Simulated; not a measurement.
H₆BP, charge +1, doublet, geometry from GFN2-xTB (a state made from the parent by changing its charge; the spin is typed, not shown lowest); the program with SVWN5/def2-SVP.

Input for the program:
Input:
```yaml
crystal:
  periodic: [false, false, false]
  atoms:
    - {symbol: B, position_ang: [0.45246787, 1.03175198, 0.70924270]}
    - {symbol: H, position_ang: [1.55663385, 1.12076363, 1.16677293]}
    - {symbol: H, position_ang: [0.54786695, 1.94634000, -0.05385383]}
    - {symbol: H, position_ang: [-0.12513580, 0.99820092, 1.75477456]}
    - {symbol: P, position_ang: [-0.19992142, -0.43646577, -0.30320099]}
    - {symbol: H, position_ang: [0.47015962, -0.69637951, -1.47983857]}
    - {symbol: H, position_ang: [-1.50405231, -0.32751939, -0.73136377]}
    - {symbol: H, position_ang: [-0.20899039, -1.65317897, 0.34530999]}
basis:
  gaussian:
    orbitals: def2-SVP
hamiltonian:
  xc: {name: SVWN5}
total_charge: 1
magnetization: {spin_polarized: true, initial_magnetization: 1}
accuracy: high
```

What the program printed (banner, timings and long lists left out):

```
Functional definition: SVWN5
1419 factors; integrals over basis functions are off by at most 4.0e-9 eV
mean field evaluation 1: about -9999.7859 eV, gradient 2.6e1 eV
mean field evaluation 2: about -9998.5148 eV, gradient 2.9e1 eV
mean field evaluation 4: about -10004.9050 eV, gradient 9.8e-1 eV
mean field evaluation 8: about -10004.9081 eV, gradient 1.1e-2 eV
mean field evaluation 16: about -10004.9081 eV, gradient 2.1e-6 eV
mean field -10004.90812753 eV, -367.6735921165 hartree, gradient 5.9e-8 eV, S^2 0.751529; 0 other end points of the search recorded, 0 dependent functions left out
reference -10004.90813068 eV, -367.6735922323 hartree; 13, 12 occupied and 49, 50 virtual orbitals, 1419 factors
Total energy: -10004.90813068 eV, -367.6735922323 hartree
```
